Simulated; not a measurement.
Reactions of CH$_{6}$BrNOSi (`C[Si](N)(O)Br`).

Program: an electronic-structure code. Geometries: PBE0-D4/def2-TZVP. ΔE: electronic, gas phase. CCSD(T)/CBS adds triple-zeta CCSD(T) − MP2 to the extrapolated MP2 energy (def2 sets, frozen cores). This one scheme is used for every species, atoms too. DFT in def2-TZVPP. Open shells (•) are unrestricted, without spin–orbit coupling. Spin–orbit coupling would lower the free atoms: a little for C, O, Si; clearly for Br. For Br, Ga outer-core shells are correlated without core-valence functions, so the limit isn't a true one: a few kJ/mol of doubt a bond, and 10 to 20 or more in all where bonds break to atoms. Scalar relativity is left out up to krypton. One conformer a species, not always the lowest.

| reaction | PBE0-D4 (kcal/mol) | CCSD/CBS(def2) (kcal/mol) | PBE-D4 (kcal/mol) |
| --- | --- | --- | --- |
| `C[Si](N)(O)Br` + CH₃OH → `CO[Si](C)(N)O` + HBr | 1.1 | -0.7 | 1.4 |
| `C[Si](N)(O)Br` → Br• + C• + 6 H• + N• + O• + Si• | 972.0 | 965.6 | 988.0 |
| `C[Si](N)(O)Br` + HCl → `C[Si](O)(Cl)Br` + NH₃ | -9.7 | -8.9 | -10.1 |
| `C[Si](N)(O)Br` + `C=C` → `C=C[Si](C)(N)O` + HBr | 26.8 | 27.1 | 26.0 |
| `C[Si](N)(O)Br` + `[NH2][Ga]([Cl])[Br]` → `C[Si](O)(Cl)Br` + `[NH2][Ga]([NH2])[Br]` | 10.5 | 9.8 | 9.5 |
| `C[Si](N)(O)Br` + H₂O → `C[Si](O)(O)Br` + NH₃ | -10.4 | -10.7 | -10.4 |
| `C[Si](N)(O)Br` + H₂ → `C[SiH](O)Br` + NH₃ | 12.0 | 11.8 | 12.1 |
| `C[Si](N)(O)Br` + `CC[SiH2]N` → `C[SiH](O)Br` + `NCC[SiH2]N` | 34.5 | 35.2 | 33.6 |
| `C[Si](N)(O)Br` + `N=C(N)BCl` → `N[Si](N)(O)Br` + `CC(=N)BCl` | -7.0 | -11.4 | -5.2 |
| `C[Si](N)(O)Br` + CH₃OH → `CO[Si](C)(N)Br` + H₂O | -0.3 | -1.1 | 0.0 |

**Question.** Give the CCSD(T)/CBS values in the same order. (Best estimate.)

**Answer.** The program gave: -0.5, 979.6, -9.2, 26.7, 9.3, -10.5, 12.5, 35.1, -10.7, -1.4 kcal/mol.

Largest T1 diagnostic: 0.014, for `N=C(N)BCl`.

Wall times of runs on species here (2 to 15 atoms): PBE-D4/def2-TZVPP single point (21 runs), 0.1 to 18 s each on 2 to 4 threads, plus one NVIDIA H100 GPU for 3 of the runs; PBE0-D4/def2-TZVP vibrational analysis (16 runs), 0.15 s to 5.1 min each on 2 to 4 threads, plus one NVIDIA H100 GPU for one of the runs. They ran on various AMD EPYC and Arm Neoverse processors (where recorded). Some hosts and some GPUs were shared, so the times are rough. The program was a development build.
